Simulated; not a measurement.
Saddle point of C2H9BO, singlet (C₂H₇B ([CH3][BH][CH3]) + H₂O → C₂H₇BO ([CH3][B]([CH3])[OH]) + H₂; bonds formed: H2–H5; dative contacts that become bonds: B1–O6; bonds broken: B1–H2, H5–O6), PBE0-D4/def2-TZVP structure:

```csv
atom,x (Å),y (Å),z (Å)
B1,-0.1285,-0.0232,-0.1955
H2,-0.8263,0.5098,-1.2382
C3,1.0298,0.9843,0.1899
C4,-1.1657,-0.5379,0.8754
H5,-0.3308,-0.3328,-1.5636
O6,0.3902,-1.2379,-1.1057
H7,0.6345,1.8932,0.6517
H8,1.6895,0.5175,0.9310
H9,1.6517,1.2983,-0.6551
H10,-1.7148,0.2877,1.3374
H11,-0.6320,-1.0580,1.6789
H12,-1.8971,-1.2376,0.4636
H13,1.2994,-1.0635,-1.3698
```

Energies are electronic, without zero-point energy. Barriers and step energies count from the start structure reached by relaxing down the imaginary mode; all methods use the PBE0-D4 structures, on which another method's saddle can fall below an end. Computed with an electronic-structure code (basis: def2-TZVPP, with def2-QZVPP for the basis limit); correlated methods freeze the cores. B3LYP uses VWN-RPA correlation. Extrapolation: Hartree–Fock as exp(−7.88 √X), correlation as X^−2.97.

```json
{"method": "SPW92", "barrier (eV)": "?", "step energy (eV)": "-0.753"}
{"method": "PBE-D4", "barrier (eV)": "0.650", "step energy (eV)": "-0.979"}
{"method": "BLYP-D4", "barrier (eV)": "0.782", "step energy (eV)": "-1.135"}
{"method": "r2SCAN-D4", "barrier (eV)": "0.745", "step energy (eV)": "-1.011"}
{"method": "B97M-V", "barrier (eV)": "0.846", "step energy (eV)": "-1.061"}
{"method": "PBE0-D4", "barrier (eV)": "0.788", "step energy (eV)": "-0.947"}
{"method": "B3LYP-D4", "barrier (eV)": "0.877", "step energy (eV)": "-1.092"}
{"method": "r2SCAN0-D4", "barrier (eV)": "0.847", "step energy (eV)": "-0.979"}
{"method": "BHLYP-D4", "barrier (eV)": "?", "step energy (eV)": "-1.068"}
{"method": "CAM-B3LYP-D4", "barrier (eV)": "0.900", "step energy (eV)": "-1.051"}
{"method": "wB97X-V", "barrier (eV)": "0.902", "step energy (eV)": "-0.996"}
{"method": "wB97M-V", "barrier (eV)": "0.908", "step energy (eV)": "-0.992"}
{"method": "B2PLYP", "barrier (eV)": "0.906", "step energy (eV)": "-1.078"}
{"method": "PBE-QIDH", "barrier (eV)": "0.886", "step energy (eV)": "-0.944"}
{"method": "RPA on PBE", "barrier (eV)": "0.946", "step energy (eV)": "-0.985"}
{"method": "HF", "barrier (eV)": "1.379", "step energy (eV)": "-1.231"}
{"method": "MP2", "barrier (eV)": "?", "step energy (eV)": "-0.988"}
{"method": "CCSD", "barrier (eV)": "1.027", "step energy (eV)": "-0.996"}
{"method": "CCSD(T)", "barrier (eV)": "0.955", "step energy (eV)": "-0.981"}
```

Problem. Fill in the withheld barriers. (To be estimated.)

Solution. The calculation gives: SPW92 0.496; BHLYP-D4 1.046; MP2 0.891 eV. Each is the energy of the saddle less that of the start structure, by the same method.

For comparison, the barrier by CCSD(T) at an estimated basis limit (MP2 extrapolated from triple and quadruple zeta, plus CCSD(T) − MP2 in triple zeta) is 0.946 eV.

T1 diagnostic: at most 0.012.

The step is the kind of ligand exchange by which a precursor binds to a hydroxyl group, or is hydrolysed, in atomic layer deposition of oxides.

Labels in which every atom is bracketed show which atoms are joined, not bond orders.

For scale, one of the runs: CCSD(T)/def2-TZVPP, 250 basis functions, launched by `dft run in.yaml --threads 4 --pin off --events-out ev --progress --plain --max-ram 9574MiB`. The run took 110 s on 4 CPU threads of an Arm Neoverse V1 (shared host), with 5.6 GiB of host memory at its peak.
